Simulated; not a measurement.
Mulliken charges of CH5BClNSi (`Cl[SiH2]B1CN1`) from B3LYP/def2-TZVPP (PBE0-D4/def2-TZVP geometry).

```json
{"atom": "Cl1", "x (Å)": "-2.382", "y (Å)": "1.619", "z (Å)": "-1.070", "charge (e)": "-0.259"}
{"atom": "Si2", "x (Å)": "-0.539", "y (Å)": "1.706", "z (Å)": "-0.141", "charge (e)": "0.310"}
{"atom": "B3", "x (Å)": "0.179", "y (Å)": "-0.137", "z (Å)": "0.018", "charge (e)": "0.075"}
{"atom": "C4", "x (Å)": "0.083", "y (Å)": "-1.665", "z (Å)": "0.373", "charge (e)": "-0.197"}
{"atom": "N5", "x (Å)": "1.241", "y (Å)": "-0.944", "z (Å)": "-0.142", "charge (e)": "-0.157"}
{"atom": "H6", "x (Å)": "-0.738", "y (Å)": "2.312", "z (Å)": "1.201", "charge (e)": "-0.069"}
{"atom": "H7", "x (Å)": "0.316", "y (Å)": "2.610", "z (Å)": "-0.950", "charge (e)": "-0.071"}
{"atom": "H8", "x (Å)": "-0.399", "y (Å)": "-2.366", "z (Å)": "-0.306", "charge (e)": "0.097"}
{"atom": "H9", "x (Å)": "0.137", "y (Å)": "-2.009", "z (Å)": "1.405", "charge (e)": "0.094"}
{"atom": "H10", "x (Å)": "2.185", "y (Å)": "-1.178", "z (Å)": "-0.385", "charge (e)": "0.175"}
```

**Question.** By hand: the dipole of these point charges (1 e Å = 4.8032 D).

**Answer.** Σ q r = (0.637, -0.394, 0.203) e Å, of length 0.776 e Å = 3.73 D.

**Question.** How does the dipole of the full density compare? (Estimate.)

**Answer.** The calculation gave: (0.514, -0.212, 0.085) e Å, 2.70 D; the point charges give 1.38 times that, at 11° from its direction.

Point charges leave out the atoms' own dipoles, such as those of lone pairs, and Mulliken's split depends on the basis, so the two needn't agree.

B3LYP here is the variant with VWN-RPA as its local correlation; programs differ in this.

Wall-clock times of runs on this molecule (10 atoms): PBE0-D4/def2-TZVPP single point, 3.1 s; PBE0-D4/def2-TZVP relaxation, 24 s; PBE0-D4/def2-TZVP vibrational analysis, 2.3 min. They ran on 4 threads of Arm Neoverse V1 (where recorded). Some hosts were shared, so the times are rough. The program was a development build.
